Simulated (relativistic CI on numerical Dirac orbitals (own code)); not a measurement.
Energy levels of Ds XVII

Computed by Dirac-Coulomb-Breit CI, orbitals from a KLI potential per configuration, QED by a radiative potential, unscaled Slater integrals (own radial code, finite nucleus).

CI space (outside the closed core [Xe] 4f14 5d10): 5f⁸6s²6p⁶, 5f¹⁰6s²6p⁴, 5f⁹6s²6p⁵, 5f¹⁰6p⁶, 5f⁹6s6p⁶, 5f¹⁰6s6p⁵, 5f⁷6s²6p⁶6d, 5f⁸6s6p⁶7s, 5f⁶6s²6p⁶7s², 5f⁸6p⁶7s². Levels of other configurations are missing.

| No. | Configuration | Term | J | E (eV) | % | Next component (%) | Landé g |
| --- | --- | --- | --- | --- | --- | --- | --- |
| 1 | 5f¹⁰6s²6p⁴ | ⁷K | 10 | 0.0000 | 46 | 40 ⁵L | 1.228 |
| 2 | 5f¹⁰6s²6p⁴ | ⁵K | 9 | 1.5902 | 43 | 27 ⁷I | 1.223 |
| 3 | 5f¹⁰6s²6p⁴ | ⁵I | 8 | 1.9116 | 47 | 21 ³K | 1.206 |
| 4 | 5f¹⁰6s²6p⁴ | ⁵H | 7 | 2.1007 | 36 | 28 ³I | 1.190 |
| 5 | 5f¹⁰6s²6p⁴ | ³H | 6 | 3.3242 | 30 | 25 ⁵G | 1.182 |
| 6 | 5f¹⁰6s²6p⁴ | ³P | 0 | 3.6195 | 62 | 21 ⁵D |  |
| 7 | 5f¹⁰6s²6p⁴ | ³D | 3 | 3.9032 | 26 | 18 ³F | 1.259 |
| 8 | 5f¹⁰6s²6p⁴ | ⁵H | 7 | 3.9265 | 38 | 23 ³I | 1.240 |
| 9 | 5f¹⁰6s²6p⁴ | ³F | 4 | 3.9722 | 29 | 20 ⁵D | 1.258 |
| 10 | 5f¹⁰6s²6p⁴ | ⁵I | 8 | 4.0869 | 40 | 21 ⁷H | 1.219 |
| 11 | 5f¹⁰6s²6p⁴ | ⁵G | 6 | 4.1356 | 30 | 26 ³H | 1.218 |
| 12 | 5f¹⁰6s²6p⁴ | ³G | 5 | 4.6642 | 31 | 20 ⁵F | 1.206 |
| 13 | 5f¹⁰6s²6p⁴ | ⁵H | 7 | 5.3207 | 32 | 23 ³I | 1.217 |
| 14 | 5f¹⁰6s²6p⁴ | ³F | 4 | 5.4038 | 25 | 17 ⁵D | 1.229 |
| 15 | 5f¹⁰6s²6p⁴ | ⁵G | 6 | 5.4243 | 36 | 22 ³H | 1.247 |
| 16 | 5f¹⁰6s²6p⁴ | ³P | 1 | 5.4783 | 27 | 21 ³D | 1.274 |
| 17 | 5f¹⁰6s²6p⁴ | ³G | 5 | 5.5049 | 25 | 22 ⁵F | 1.228 |
| 18 | 5f¹⁰6s²6p⁴ | ³D | 3 | 5.5973 | 21 | 20 ³F | 1.114 |
| 19 | 5f¹⁰6s²6p⁴ | ⁵I | 8 | 5.7930 | 42 | 22 ³K | 1.190 |
| 20 | 5f¹⁰6s²6p⁴ | ⁷K | 9 | 5.8376 | 39 | 28 ⁵L | 1.186 |
| 21 | 5f¹⁰6s²6p⁴ | ³H | 6 | 5.8426 | 30 | 28 ⁵G | 1.224 |
| 22 | 5f¹⁰6s²6p⁴ | ³D | 2 | 6.1072 | 21 | 19 ³P | 1.312 |
| 23 | 5f¹⁰6s²6p⁴ | ³F | 4 | 6.1137 | 27 | 20 ³G | 1.148 |
| 24 | 5f¹⁰6s²6p⁴ | ³F | 4 | 6.5339 | 23 | 14 ⁵D | 1.210 |
| 25 | 5f¹⁰6s²6p⁴ | ³D | 2 | 6.6169 | 22 | 16 ³P | 1.178 |
| 26 | 5f¹⁰6s²6p⁴ | ³H | 6 | 6.7669 | 24 | 20 ⁵G | 1.190 |
| 27 | 5f¹⁰6s²6p⁴ | ⁷I | 8 | 6.7823 | 27 | 23 ⁵K | 1.202 |
| 28 | 5f¹⁰6s²6p⁴ | ³G | 5 | 6.9159 | 29 | 18 ⁵F | 1.222 |
| 29 | 5f¹⁰6s²6p⁴ | ³D | 3 | 6.9316 | 21 | 18 ³F | 1.129 |
| 30 | 5f¹⁰6s²6p⁴ | ⁵I | 7 | 6.9634 | 33 | 17 ⁷I | 1.167 |
| 31 | 5f¹⁰6s²6p⁴ | ³F | 4 | 6.9840 | 24 | 13 ³G | 1.228 |
| 32 | 5f¹⁰6s²6p⁴ | ³G | 5 | 7.3706 | 23 | 17 ⁵F | 1.207 |
| 33 | 5f¹⁰6s²6p⁴ | ³F | 2 | 7.3868 | 22 | 17 ³D | 0.987 |
| 34 | 5f¹⁰6s²6p⁴ | ⁵H | 6 | 7.5586 | 23 | 17 ³I | 1.142 |
| 35 | 5f¹⁰6s²6p⁴ | ³D | 3 | 7.7589 | 20 | 18 ³F | 1.121 |
| 36 | 5f¹⁰6s²6p⁴ | ³M | 10 | 7.7699 | 27 | 26 ⁵L | 1.146 |
| 37 | 5f¹⁰6s²6p⁴ | ³F | 4 | 7.9101 | 22 | 21 ⁵D | 1.330 |
| 38 | 5f¹⁰6s²6p⁴ | ⁵H | 5 | 8.1221 | 21 | 19 ⁵G | 1.151 |
| 39 | 5f¹⁰6s²6p⁴ | ⁵K | 9 | 8.3919 | 29 | 19 ³L | 1.137 |
| 40 | 5f¹⁰6s²6p⁴ | ⁷G | 7 | 8.4323 | 39 | 22 ⁵H | 1.281 |
| 41 | 5f¹⁰6s²6p⁴ | ⁵G | 6 | 8.5648 | 24 | 13 ⁵I | 1.195 |
| 42 | 5f¹⁰6s²6p⁴ | ³G | 5 | 8.5864 | 30 | 18 ³H | 1.158 |
| 43 | 5f¹⁰6s²6p⁴ | ³D | 2 | 8.6040 | 20 | 13 ³F | 1.106 |
| 44 | 5f¹⁰6s²6p⁴ | ⁷H | 8 | 8.8866 | 26 | 25 ⁵I | 1.200 |
| 45 | 5f¹⁰6s²6p⁴ | ³D | 3 | 8.9205 | 19 | 15 ⁵D | 1.365 |
| 46 | 5f¹⁰6s²6p⁴ | ⁵G | 5 | 8.9759 | 20 | 12 ⁵F | 1.203 |
| 47 | 5f¹⁰6s²6p⁴ | ³P | 0 | 9.0344 | 48 | 32 ⁵D |  |
| 48 | 5f¹⁰6s²6p⁴ | ⁵I | 7 | 9.1295 | 23 | 15 ⁵H | 1.144 |
| 49 | 5f¹⁰6s²6p⁴ | ³K | 8 | 9.1436 | 22 | 19 ⁵I | 1.117 |
| 50 | 5f¹⁰6s²6p⁴ | ³F | 4 | 9.1488 | 14 | 13 ⁵D | 1.234 |
| 51 | 5f¹⁰6s²6p⁴ | ³D | 2 | 9.1505 | 18 | 18 ⁵D | 1.334 |
| 52 | 5f¹⁰6s²6p⁴ | ³P | 1 | 9.2145 | 32 | 23 ⁵D | 1.548 |
| 53 | 5f¹⁰6s²6p⁴ | ³H | 6 | 9.2753 | 19 | 12 ³K | 1.096 |
| 54 | 5f¹⁰6s²6p⁴ | ³P | 1 | 9.3665 | 22 | 17 ⁵D | 1.342 |
| 55 | 5f¹⁰6s²6p⁴ | ³G | 5 | 9.3871 | 19 | 19 ⁵F | 1.189 |
| 56 | 5f¹⁰6s²6p⁴ | ³G | 3 | 9.4292 | 18 | 15 ⁵F | 1.111 |
| 57 | 5f¹⁰6s²6p⁴ | ⁵G | 6 | 9.4442 | 19 | 16 ⁵H | 1.200 |
| 58 | 5f¹⁰6s²6p⁴ | ⁵D | 2 | 9.4921 | 17 | 17 ³F | 1.103 |
| 59 | 5f¹⁰6s²6p⁴ | ⁵M | 11 | 9.5024 | 58 | 29 ³N | 1.139 |
| 60 | 5f¹⁰6s²6p⁴ | ⁵H | 7 | 9.5666 | 22 | 14 ⁵I | 1.162 |
| 61 | 5f¹⁰6s²6p⁴ | ³F | 4 | 9.6583 | 15 | 12 ⁵F | 1.106 |
| 62 | 5f¹⁰6s²6p⁴ | ³K | 7 | 9.8007 | 17 | 16 ³I | 1.134 |
| 63 | 5f¹⁰6s²6p⁴ | ⁵G | 3 | 9.9644 | 16 | 13 ⁵F | 1.043 |
| 64 | 5f¹⁰6s²6p⁴ | ⁵P | 3 | 10.0027 | 13 | 13 ³D | 1.260 |
| 65 | 5f¹⁰6s²6p⁴ | ³M | 10 | 10.0249 | 44 | 30 ⁵L | 1.121 |
| 66 | 5f¹⁰6s²6p⁴ | ⁵F | 4 | 10.0408 | 12 | 12 ⁵D | 1.131 |
| 67 | 5f¹⁰6s²6p⁴ | ³H | 6 | 10.1529 | 25 | 17 ⁵G | 1.131 |
| 68 | 5f¹⁰6s²6p⁴ | ⁵G | 5 | 10.1846 | 22 | 14 ⁵H | 1.165 |
| 69 | 5f¹⁰6s²6p⁴ | ³F | 4 | 10.1906 | 23 | 13 ³G | 1.181 |
| 70 | 5f¹⁰6s²6p⁴ | ³F | 2 | 10.2581 | 15 | 14 ³D | 1.083 |

Energies count from the lowest computed level.

The mean weight of the leading LS term, summed over parents, in these 70 levels is 27 %, and that of the leading jj configuration (from the same eigenvectors) 82 %, so jj coupling describes them better and the LS labels are nominal.

At this charge energies of transitions that change n are usually good to better than 1 %, and those within a shell (Δn = 0) to a few per cent. Terms inside the open d or f shell come out 10 to 20 % too wide with unscaled integrals. The computed lowest level isn't the tabulated ground level, which NIST ASD gives as 5f8 7F6.

LS names give the leading component of a level, which can be under half, so a name can repeat, a term be missing and a line seem to break the LS rules.

Time and hardware: the calculation behind this took 17 s (wall time) on one thread (processor not recorded).
